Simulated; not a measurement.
A set of 12 reactions (isomerisation), with CCSD(T)/CBS values in kJ/mol:

```csv
reaction,ΔE
`CSCCS` → `CCSCS`,8.0
`[SiH3]C1C[SiH2]C1` → `C=C([SiH3])[SiH2]C`,-31.8
`CNC(=O)[SiH3]` → `NC1CO[SiH2]1`,-14.7
`N=C([SiH3])CN` → `NC/N=C/[SiH3]`,30.6
`C=[C](N)[GeH3]` → `C[C](=N)[GeH3]`,-7.5
`N=C([SiH3])CN` → `C=NCN[SiH3]`,-30.9
`CNC(=O)[SiH3]` → `C=NCO[SiH3]`,0.1
`C=C1N[SiH]1N` → `C[SiH]1N=C1N`,19.8
`C[NH][AlH][SiH3]` → `[CH3][Al]([NH2])[SiH3]`,-87.5
`CSCCS` → `CSC(C)S`,0.8
`C[NH][AlH][SiH3]` → `N[CH]([AlH2])[SiH3]`,125.2
`CNC(=O)[SiH3]` → `CN(C)[Si]O`,-120.5
```

Isolated molecules relaxed with PBE0-D4/def2-TZVP; ΔE leaves out vibrations. CBS: MP2 limit from def2 TZ/QZ plus the TZ coupled-cluster correction, frozen cores. DFT in def2-TZVPP. B3LYP here is the variant with VWN-RPA as its local correlation; programs differ in this. For Ge outer-core shells are correlated without core-valence functions, which leaves a few kJ/mol of doubt a bond. Scalar relativity is left out up to krypton. Each species was taken in one conformer, which may not be the lowest.

(1) Give the mean, mean absolute and largest difference (level minus CCSD(T)/CBS, kJ/mol) for: PBE-D4, r2SCAN-D4, PBE0-D4, B3LYP-D4, ωB97X-V, ωB97M-V, B3LYP, HF/def2-TZVPP, MP2/def2-TZVPP, SCS-MP2/def2-TZVPP, MP2/def2-QZVPP, SCS-MP2/def2-QZVPP, MP2/CBS(def2), CCSD/CBS(def2). (An estimate is asked.)

The largest T1 diagnostic in the set is 0.016, for `CNC(=O)[SiH3]` (customary mark 0.02).

CCSD(T)/CBS is a level of theory with its own doubt, and the functionals carry their triple-zeta basis error, so these figures describe this set and don't rank the functionals.

## Answers

(1) The calculation gave: 
| level | mean | mean absolute | largest |
| --- | --- | --- | --- |
| PBE-D4 | 8.8 | 11.0 | 32.7 |
| r2SCAN-D4 | 6.2 | 7.8 | 27.3 |
| PBE0-D4 | 6.6 | 8.1 | 22.7 |
| B3LYP-D4 | 3.9 | 6.7 | 25.4 |
| ωB97X-V | 4.0 | 5.9 | 21.0 |
| ωB97M-V | 0.8 | 3.2 | -9.4 |
| B3LYP | 3.7 | 8.6 | 28.6 |
| HF/def2-TZVPP | -1.0 | 11.1 | 26.5 |
| MP2/def2-TZVPP | -0.3 | 2.7 | 8.0 |
| SCS-MP2/def2-TZVPP | -1.0 | 3.0 | -7.0 |
| MP2/def2-QZVPP | -0.5 | 3.3 | 8.1 |
| SCS-MP2/def2-QZVPP | -1.1 | 2.2 | -6.5 |
| MP2/CBS(def2) | -0.4 | 3.7 | 8.4 |
| CCSD/CBS(def2) | -0.9 | 1.8 | -4.7 |

Wall times of runs on species here (11 to 15 atoms): PBE-D4/def2-TZVPP single point (19 runs), 1.4 to 5.5 s each; B3LYP-D4/def2-TZVPP single point (19 runs), 2.4 to 11 s each; B97M-V/def2-TZVPP single point (11 runs), 3.4 to 12 s each; wB97M-V/def2-TZVPP single point (19 runs), 5 to 25 s each; PBE0-D4/def2-TZVP relaxation (19 runs), 13 to 68 s each; CCSD(T)/def2-TZVPP single point (19 runs), 42 s to 17 min each. They ran on 4 threads of various AMD EPYC, Arm Neoverse and Intel Xeon processors. The hosts were shared with other jobs. The program was a development build.
